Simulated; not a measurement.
Results of a calculation; reference values are marked as such.
Neutral barium, configuration [Xe] 6s1 7s1 (not the ground configuration). Level of theory: Dirac Kohn-Sham, AM05, spin-unpolarised, spherical densities, finite nucleus; Fermi nuclear charge, rms radius 4.8378 fm (a radial shooting solver on a logarithmic mesh with Libxc functionals).

X-ray form factor f0, the Fourier transform of the density (f0(0) = 56):

| sin(theta)/lambda (1/angstrom) | f0 (electrons) |
|---|---|
| 0.05 | 53.846 |
| 0.1 | 51.206 |
| 0.15 | 47.936 |
| 0.2 | 44.620 |
| 0.25 | 41.472 |
| 0.3 | 38.610 |
| 0.4 | 33.818 |
| 0.5 | 29.942 |
| 0.6 | 26.652 |
| 0.8 | 21.557 |
| 1 | 18.227 |
| 1.25 | 15.449 |
| 1.5 | 13.157 |
| 2 | 9.214 |

The run behind this took 0.22 s of wall time on one thread (processor not recorded).
